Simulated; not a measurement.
Values are calculated unless marked as measured or tabulated.
All-electron atom: Ta7+ in [Xe] 4f(5/2: 6, 7/2: 6) (not the ground configuration). Level of theory: Dirac Kohn-Sham, BLYP, spin-unpolarised, spherical densities, finite nucleus; Fermi nuclear charge, rms radius 5.3507 fm (a radial shooting solver on a logarithmic mesh with Libxc functionals).

Radial electron density D(r) = 4 pi r^2 rho(r):

| r (bohr) | D(r) (e/bohr) |
|---|---|
| 0.00156 | 14.46 |
| 0.001802 | 17.82 |
| 0.002064 | 21.59 |
| 0.002365 | 26.01 |
| 0.002709 | 31.13 |
| 0.003104 | 36.99 |
| 0.003556 | 43.59 |
| 0.004074 | 50.88 |
| 0.004668 | 58.75 |
| 0.005348 | 66.99 |
| 0.006127 | 75.33 |
| 0.007019 | 83.38 |
| 0.008042 | 90.67 |
| 0.009287 | 96.99 |
| 0.01064 | 101.1 |
| 0.01219 | 103.1 |
| 0.01397 | 102.8 |
| 0.016 | 100.5 |
| 0.01833 | 96.96 |
| 0.021 | 93.41 |
| 0.02406 | 91.38 |
| 0.02757 | 92.36 |
| 0.03158 | 97.28 |
| 0.03618 | 106.0 |
| 0.04146 | 116.8 |
| 0.0475 | 126.8 |
| 0.05485 | 132.8 |
| 0.06284 | 131.5 |
| 0.072 | 123.9 |
| 0.08249 | 113.1 |
| 0.0945 | 104.6 |
| 0.1083 | 103.2 |
| 0.124 | 109.4 |
| 0.1421 | 118.3 |
| 0.1628 | 121.7 |
| 0.1865 | 113.6 |
| 0.2137 | 95.23 |
| 0.2448 | 74.88 |
| 0.2805 | 62.46 |
| 0.324 | 62.17 |
| 0.3712 | 68.72 |
| 0.4252 | 72.42 |
| 0.4872 | 67.45 |
| 0.5582 | 55.00 |
| 0.6395 | 40.58 |
| 0.7326 | 29.03 |
| 0.8394 | 21.68 |
| 0.9616 | 17.11 |
| 1.102 | 13.34 |
| 1.262 | 9.485 |
| 1.446 | 5.833 |
| 1.67 | 2.868 |
| 1.913 | 1.191 |
| 2.192 | 0.3954 |
| 2.511 | 0.1021 |
| 2.877 | 0.01963 |
| 3.297 | 0.002653 |
| 3.777 | 0.0002434 |

D(r) has 4 maxima, at r = 0.0128, 0.0575, 0.159, 0.425 bohr, and minima at 0.0248, 0.103, 0.301 bohr, inside which lie 2.02, 11.08, 29.82 electrons.

Run time: the run behind this took 0.16 s of wall time on one thread (processor not recorded).
